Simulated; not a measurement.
Th II, configuration [Hg] 6p4 6d1 7s2 7p2 (not the ground configuration).

All-electron calculation, scalar-relativistic Kohn-Sham, exchange-only r2SCAN, spin-polarised, spherical densities, finite nucleus; open shells are filled with parallel spins first (spin-orbit coupling, left out, can overturn this in heavy ions); meta-GGA in the generalised Kohn-Sham scheme; Fermi nuclear charge, rms radius 5.7848 fm. Program: a radial shooting solver on a logarithmic mesh with Libxc functionals.

Energy parts (hartree):
| part | energy |
|---|---|
| total | -26428.8933 |
| kinetic | 30780.9162 |
| electron-nucleus | -66572.2287 |
| Hartree | 9809.9146 |
| exchange | -447.4954 |

Orbitals (lengths in bohr, moments of r in powers of bohr; <r^-3> diverges for s and p1/2; r(90%) holds 90 % of the orbital's charge):
orbital  occ.  eigenvalue (hartree)  <r^-3>  r(90%)   <1/r>      <r^2>
1s up       1             -4044.507       -  0.0261   117.9  0.0002786
1s down     1             -4044.501       -  0.0261   117.9  0.0002786
2s up       1             -751.9091       -  0.0924   27.80   0.004173
2s down     1             -751.9067       -  0.0924   27.80   0.004173
2p up       3             -629.6312   43300  0.0897   23.49   0.003690
2p down     3             -629.6269   43300  0.0897   23.49   0.003690
3s up       1             -189.5002       -   0.224   10.28    0.02669
3s down     1             -189.4980       -   0.224   10.28    0.02669
3p up       3             -155.2207   10440   0.234   9.054    0.02841
3p down     3             -155.2177   10440   0.234   9.054    0.02841
3d up       5             -124.3097    1179   0.220   8.411    0.02365
3d down     5             -124.3060    1179   0.220   8.411    0.02365
4s up       1             -48.47507       -   0.474   4.468     0.1240
4s down     1             -48.46889       -   0.474   4.468     0.1240
4p up       3             -37.21689    2708   0.514   3.958     0.1439
4p down     3             -37.21087    2708   0.514   3.958     0.1439
4d up       5             -25.44934   277.8   0.548   3.572     0.1580
4d down     5             -25.44232   277.8   0.548   3.572     0.1579
4f up       7             -12.87094   61.05   0.576   3.219     0.1611
4f down     7             -12.86320   61.07   0.575   3.220     0.1610
5s up       1             -11.22772       -   0.987   1.984     0.5464
5s down     1             -11.20913       -   0.988   1.982     0.5471
5p up       3              -7.80090   613.5    1.12   1.721     0.6916
5p down     3              -7.78674   612.0    1.12   1.720     0.6912
5d up       5              -4.04878   51.06    1.35   1.422     0.9781
5d down     5              -4.02824   51.38    1.34   1.427     0.9659
6s up       1              -2.34025       -    2.14  0.8646      2.565
6s down     1              -2.21035       -    2.12  0.8825      2.507
6p up       3              -1.45578   114.2    2.55  0.7198      3.607
6p down     1              -1.30507   116.5    2.57  0.7223      3.637
6d up       1              -0.54249   6.860    3.76  0.5108      7.325
6d down     0              -0.42363   6.089    3.87  0.4919      7.742
7s up       1              -0.50016       -    4.94  0.3627      13.54
7s down     1              -0.42013       -    4.89  0.3664      13.27
7p up       2              -0.30327   18.94    5.97  0.2967      19.83
7p down     0              -0.21219   21.39    5.98  0.3042      19.67

The highest occupied level is 7p up at -8.252 eV. The configuration is held as typed, so some empty levels lie below it. Spin moment in Bohr magnetons: 5.

Run time: the calculation behind this took 0.3 s (wall time) on one thread (processor not recorded).
